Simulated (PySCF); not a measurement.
Substituent chemical shifts

Parent skeleton `[F:1][CH:2]([SiH3:3])[SiH2:4][CH2:5][Cl:6]`; one hydrogen on atom 3 is replaced by X. Hydrogens on one atom are averaged.

Computed data (PySCF 2.14.0 with density-fitted response routines): PBE0/pcSseg-1 with gauge-including orbitals, geometry: GFN2-xTB. In vacuum, one averaged value for each set of equivalent atoms, non-relativistic Hamiltonian, one conformer.

Scale: CFCl3 for 19F; TMS for 13C and 29Si and 1H; 35Cl vs HCl (reference shieldings calculated alike).

Question: Give δ (ppm) for X = CCl3, ethynyl, CF3, CH2Cl, vinyl.

Answer: 
| X | SMILES | F1 | C2 | Si3 | Si4 | C5 | Cl6 | H(C2) | H(Si3) | H(Si4) |
| --- | --- | --- | --- | --- | --- | --- | --- | --- | --- | --- |
| CCl3 | F[C@H]([SiH2]CCl)[SiH2]C(Cl)(Cl)Cl | -313.6 | 79.5 | -14.6 | -41.6 | 28.3 | 21.4 | 5.50 | 4.75 | 4.44 |
| ethynyl | C#C[SiH2][C@@H](F)[SiH2]CCl | -314.9 | 80.8 | -71.0 | -41.6 | 30.3 | 38.8 | 5.81 | 4.68 | 4.55 |
| CF3 | F[C@H]([SiH2]CCl)[SiH2]C(F)(F)F | -319.2 | 79.1 | -42.6 | -42.0 | 27.2 | 18.5 | 5.54 | 4.64 | 4.50 |
| CH2Cl | FC([SiH2]CCl)[SiH2]CCl | -304.2 | 82.9 | -37.5 | -37.5 | 30.1 | 29.6 | 5.16 | 4.45 | 4.45 |
| vinyl | C=C[SiH2][C@@H](F)[SiH2]CCl | -318.3 | 78.7 | -46.4 | -36.2 | 28.6 | 2.8 | 5.48 | 4.69 | 4.36 |

Question: Which position responds most, and to which substituents?

Answer: Si3: from -71.0 ppm with ethynyl to -14.6 ppm with CCl3.

Unscaled 19F shifts against computed CFCl3 carry errors that often reach 10 to 50 ppm.

Time and hardware: 5 timed runs behind this (PBE0/pcSseg-1 NMR shielding; inputs of 16 to 18 atoms) took 60 s to 2.1 min of wall time each (median 78 s), on one thread of Arm Neoverse N1. The hosts were shared with other jobs, which can slow a run.
